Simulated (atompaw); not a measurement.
radium (Ra): PAW (atompaw) pseudisation with PBE, scalar-relativistic reference atom.

Ra, PAW, made with atompaw 4.2.0.5 (PBE, scalar-relativistic). Core [Xe] 4f14 5d10 6s2, reference 6p6 6d0 7s2 7p0. Waves: 7s (bound); 7s channel at 3.4 Ry; 6p (bound); 7p (bound, empty); 6d (bound, empty); 6d channel at 0.9 Ry. Local part: troulliermartins scheme with l = 3 at -0.5 Ry, radius 2.00 bohr. Core correction: smooth core density matched at 2.15 bohr. Augmentation charge: besselshape compensation charge, radius 2.45 bohr; PAW radius 3.00 bohr; waves and projectors: bloechl.

(1) Is a potential produced?

Results:

(1) No. atompaw 4.2.0.5 stopped with "atompaw: terminating projector 1000": the iteration for the Blöchl projector did not settle.

The atompaw run behind this lasted 13 s of wall time on one thread (processor not recorded).
